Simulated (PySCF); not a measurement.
Precursor series Ti CH3-H. Gas-phase values, no solvent.

Level of theory: B3LYP-D3(BJ)/def2-TZVP // PBE-D3(BJ)/def2-SVP in PySCF 2.14.0. All candidates: neutral, multiplicity 1. B3LYP has the VWN-RPA correlation part, as in Gaussian. 

- HOMO–LUMO gap = 5.62 eV
- HOMO = -7.48 eV
- dipole moment = 1.04 D

Task: Identify which member has these values.
(A) [Ti(CH3)4]
(B) [Ti(H)4]
(C) [Ti(CH3)3(H)]
(D) [Ti(CH3)(H)3]

Result: C, [Ti(CH3)3(H)]. The others give [Ti(CH3)(H)3]: 5.41 eV, -8.10 eV, 1.29 D; [Ti(CH3)4]: 5.63 eV, -7.28 eV, 0.01 D; [Ti(H)4]: 5.39 eV, -8.63 eV, 0.00 D
